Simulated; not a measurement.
Molecular dynamics of Cl$_{3}$H$_{3}$OSn

input.yaml

```yaml
crystal:
  periodic: [false, false, false]
  atoms:
    - { symbol: Sn, position_ang: [-0.38341, 0.018456, -0.267823] }
    - { symbol: H, position_ang: [-0.246664, 0.918935, 1.583239] }
    - { symbol: Cl, position_ang: [1.852999, -0.687915, 0.003728] }
    - { symbol: Cl, position_ang: [-0.684335, 2.061997, -1.390197] }
    - { symbol: Cl, position_ang: [-1.197115, -1.61341, -1.777824] }
    - { symbol: O, position_ang: [-1.920831, -0.37869, 1.17432] }
    - { symbol: H, position_ang: [-2.264032, -1.274485, 1.386167] }
    - { symbol: H, position_ang: [-1.052711, 0.325412, 1.76499] }
basis:
  gaussian: { orbitals: def2-SVP }
hamiltonian:
  xc: pbe
  dispersion: d4
md:
  timestep: 0.5
  n_steps: 200
  ensemble: nve
  temperature: 300.0
  initial_velocities: maxwell_boltzmann
  seed: 7028
```

Launched with:

```bash
$ dft run input.yaml --threads 4 --pin off --max-ram 5120MiB --backend cpu --events-out ev --progress --plain --runs-dir out
```

It starts at the highest image of a converged band. Of that band: Neighbouring images differ by up to 1.3 eV, so the band resolves the path poorly. A vibrational analysis at the climbing image gives one clearly imaginary mode, 1205i cm⁻¹: a first-order saddle point.

Output, in part (step lines, the closing report, with atoms numbered from 0):

```
md step     0: t =     0.00 fs  T =   300.0 K  F+E_penalty+E_count = -45466.38980218 eV  E_kin = 0.232668 eV  conserved = -45466.15713419 eV  (28 SCF iters)
md step     1: t =     0.50 fs  T =   298.6 K  F+E_penalty+E_count = -45466.38869022 eV  E_kin = 0.231551 eV  conserved = -45466.15713942 eV  (31 SCF iters)
md step     2: t =     1.00 fs  T =   294.4 K  F+E_penalty+E_count = -45466.38541228 eV  E_kin = 0.228293 eV  conserved = -45466.15711884 eV  (31 SCF iters)
md step     3: t =     1.50 fs  T =   287.9 K  F+E_penalty+E_count = -45466.38036131 eV  E_kin = 0.223282 eV  conserved = -45466.15707936 eV  (31 SCF iters)
md step     4: t =     2.00 fs  T =   280.0 K  F+E_penalty+E_count = -45466.37421638 eV  E_kin = 0.217183 eV  conserved = -45466.15703316 eV  (31 SCF iters)
md step     5: t =     2.50 fs  T =   271.7 K  F+E_penalty+E_count = -45466.36774716 eV  E_kin = 0.210755 eV  conserved = -45466.15699265 eV  (31 SCF iters)
md step     6: t =     3.00 fs  T =   263.9 K  F+E_penalty+E_count = -45466.36161593 eV  E_kin = 0.204650 eV  conserved = -45466.15696629 eV  (31 SCF iters)
md step     7: t =     3.50 fs  T =   257.0 K  F+E_penalty+E_count = -45466.35624296 eV  E_kin = 0.199287 eV  conserved = -45466.15695637 eV  (31 SCF iters)
[... lines left out ...]
Total energy: -45467.18509411 eV, -1670.8882334435 hartree
Atom 0 at    -0.513407    -0.142681    -0.356655 Å, force     1.329030     1.351641    -0.979853 eV/Å
Atom 1 at     2.442537     4.898248     4.434738 Å, force     0.411832    -1.118782     0.578018 eV/Å
Atom 2 at     1.780282    -0.514491     0.143796 Å, force    -0.351246    -0.047102    -0.005838 eV/Å
Atom 3 at    -0.601309     2.106011    -1.186609 Å, force    -0.068231    -0.712472     0.211942 eV/Å
Atom 4 at    -1.096010    -1.672546    -2.007329 Å, force    -0.194981    -0.241111    -0.154549 eV/Å
Atom 5 at    -1.613483    -0.124717     1.246974 Å, force    -0.462197    -0.139216     0.528281 eV/Å
Atom 6 at    -1.707560    -1.067471     1.478807 Å, force    -0.252281    -0.211440     0.400295 eV/Å
Atom 7 at     2.214637     5.517474     4.114701 Å, force    -0.411926     1.118483    -0.578295 eV/Å
Dipole moment:    -0.209568    -0.411861     0.181058 e Å
```

The steps, from the saved trajectory:

```json
{"time (fs)": "0", "T (K)": "300", "potential energy less start (eV)": "0.000", "conserved less start (meV/atom)": "0.00"}
{"time (fs)": "3", "T (K)": "264", "potential energy less start (eV)": "0.028", "conserved less start (meV/atom)": "0.02"}
{"time (fs)": "6", "T (K)": "239", "potential energy less start (eV)": "0.048", "conserved less start (meV/atom)": "0.03"}
{"time (fs)": "9", "T (K)": "302", "potential energy less start (eV)": "-0.001", "conserved less start (meV/atom)": "0.03"}
{"time (fs)": "12", "T (K)": "452", "potential energy less start (eV)": "-0.118", "conserved less start (meV/atom)": "0.00"}
{"time (fs)": "15", "T (K)": "691", "potential energy less start (eV)": "-0.304", "conserved less start (meV/atom)": "-0.04"}
{"time (fs)": "18", "T (K)": "882", "potential energy less start (eV)": "-0.452", "conserved less start (meV/atom)": "0.03"}
{"time (fs)": "21", "T (K)": "1043", "potential energy less start (eV)": "-0.576", "conserved less start (meV/atom)": "-0.04"}
{"time (fs)": "24", "T (K)": "1128", "potential energy less start (eV)": "-0.643", "conserved less start (meV/atom)": "-0.10"}
{"time (fs)": "27", "T (K)": "1044", "potential energy less start (eV)": "-0.577", "conserved less start (meV/atom)": "0.00"}
{"time (fs)": "30", "T (K)": "885", "potential energy less start (eV)": "-0.453", "conserved less start (meV/atom)": "0.08"}
{"time (fs)": "33", "T (K)": "818", "potential energy less start (eV)": "-0.402", "conserved less start (meV/atom)": "0.02"}
{"time (fs)": "36", "T (K)": "879", "potential energy less start (eV)": "-0.450", "conserved less start (meV/atom)": "-0.06"}
{"time (fs)": "39", "T (K)": "930", "potential energy less start (eV)": "-0.489", "conserved less start (meV/atom)": "-0.03"}
{"time (fs)": "42", "T (K)": "926", "potential energy less start (eV)": "-0.485", "conserved less start (meV/atom)": "0.04"}
{"time (fs)": "45", "T (K)": "900", "potential energy less start (eV)": "-0.465", "conserved less start (meV/atom)": "0.00"}
{"time (fs)": "48", "T (K)": "880", "potential energy less start (eV)": "-0.450", "conserved less start (meV/atom)": "-0.05"}
{"time (fs)": "51", "T (K)": "889", "potential energy less start (eV)": "-0.457", "conserved less start (meV/atom)": "-0.01"}
{"time (fs)": "54", "T (K)": "946", "potential energy less start (eV)": "-0.500", "conserved less start (meV/atom)": "0.08"}
{"time (fs)": "57", "T (K)": "1040", "potential energy less start (eV)": "-0.574", "conserved less start (meV/atom)": "0.03"}
{"time (fs)": "60", "T (K)": "1113", "potential energy less start (eV)": "-0.632", "conserved less start (meV/atom)": "-0.10"}
{"time (fs)": "63", "T (K)": "1061", "potential energy less start (eV)": "-0.591", "conserved less start (meV/atom)": "-0.07"}
{"time (fs)": "66", "T (K)": "962", "potential energy less start (eV)": "-0.513", "conserved less start (meV/atom)": "0.06"}
{"time (fs)": "69", "T (K)": "994", "potential energy less start (eV)": "-0.537", "conserved less start (meV/atom)": "0.08"}
{"time (fs)": "72", "T (K)": "1153", "potential energy less start (eV)": "-0.662", "conserved less start (meV/atom)": "-0.02"}
{"time (fs)": "75", "T (K)": "1286", "potential energy less start (eV)": "-0.765", "conserved less start (meV/atom)": "-0.08"}
{"time (fs)": "78", "T (K)": "1311", "potential energy less start (eV)": "-0.784", "conserved less start (meV/atom)": "-0.02"}
{"time (fs)": "81", "T (K)": "1281", "potential energy less start (eV)": "-0.760", "conserved less start (meV/atom)": "0.07"}
{"time (fs)": "84", "T (K)": "1271", "potential energy less start (eV)": "-0.753", "conserved less start (meV/atom)": "-0.01"}
{"time (fs)": "87", "T (K)": "1284", "potential energy less start (eV)": "-0.763", "conserved less start (meV/atom)": "-0.06"}
{"time (fs)": "90", "T (K)": "1298", "potential energy less start (eV)": "-0.774", "conserved less start (meV/atom)": "0.00"}
{"time (fs)": "93", "T (K)": "1326", "potential energy less start (eV)": "-0.795", "conserved less start (meV/atom)": "0.06"}
{"time (fs)": "96", "T (K)": "1354", "potential energy less start (eV)": "-0.817", "conserved less start (meV/atom)": "0.03"}
{"time (fs)": "99", "T (K)": "1368", "potential energy less start (eV)": "-0.829", "conserved less start (meV/atom)": "-0.07"}
```

The run went to its last step. The conserved energy stayed within 0.098 meV per atom of its start (net change 0.041 meV per atom), so the integration is sound. The kinetic energy rose, since the run started high on the potential surface and went downhill. It ends in pieces (Cl3HOSn + H2), so much of that is their flight and rotation, not heat. A run of 0.1 ps of so small a system gives no equilibrium averages. The orbitals stay closed-shell, which can raise the energy where a bond breaks towards radicals; this wasn't checked here.

Between its relaxed ends the band would form H2–H8 and break Sn1–H2, O6–H8. These pairs go: H2–H8 1.02 → 0.73 Å, Sn1–H2 2.06 → 7.56 Å, O6–H8 1.26 → 7.40 Å. In the last frame they stand as after the step (other bonds may differ from the relaxed reactants and products). It ends as Cl3HOSn + H2. Pairs count as bonded within 1.25 times the sum of covalent radii (0.12 Å more for H–H).

Last frame:

```xyz
8
Properties=species:S:1:pos:R:3
Sn -0.513 -0.143 -0.357
H 2.442 4.898 4.435
Cl 1.780 -0.514 0.144
Cl -0.601 2.106 -1.187
Cl -1.096 -1.673 -2.007
O -1.613 -0.125 1.247
H -1.708 -1.067 1.479
H 2.215 5.518 4.115
```

The run took 3.1 min on 4 threads of Intel(R) Xeon(R) Platinum 8259CL CPU @ 2.50GHz (Skylake/Cascade Lake) (shared host), peak memory 0.19 GiB.
